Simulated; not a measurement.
Reaction (cleavage of the Si–Si bond): `F[Si](F)(Cl)[SiH2]Cl` + `CCO` → `CCO[SiH2]Cl` + `F[SiH](F)Cl`

Program: an electronic-structure code. Geometries: PBE0-D4/def2-TZVP. ΔE: electronic, gas phase. CCSD(T)/CBS adds triple-zeta CCSD(T) − MP2 to the extrapolated MP2 energy (def2 sets, frozen cores). Each species was taken in one conformer, which may not be the lowest.

| species | MP2/def2-QZVPP energy (Eh) |
| --- | --- |
| `F[Si](F)(Cl)[SiH2]Cl` | -1698.56098 |
| `CCO` | -154.79876 |
| `CCO[SiH2]Cl` | -904.29004 |
| `F[SiH](F)Cl` | -949.12051 |

Task: Work out ΔE.

Result: ΔE = (-904.29004) + (-949.12051) − (-1698.56098) − (-154.79876) = -0.05081 Eh = -133.4 kJ/mol. CCSD(T)/CBS gives -123.6 kJ/mol.

Largest T1 diagnostic among the species: 0.011.

From PBE to PBE0 (25 % exact exchange), in def2-TZVPP and without D4, ΔE moves by −8.3 kJ/mol. In def2-TZVPP, CCSD(T) changes the Hartree–Fock value by +18.7 kJ/mol (the triples alone add +2.4 kJ/mol) and MP2 changes it by +10.5 kJ/mol.

Wall times of runs on species here: CCSD(T)/def2-TZVPP single point (4 runs), 21 s to 6.1 min each. They ran on 2 to 4 threads of Arm Neoverse N1 or Arm Neoverse V2 (where recorded). Some shared hosts; development build.
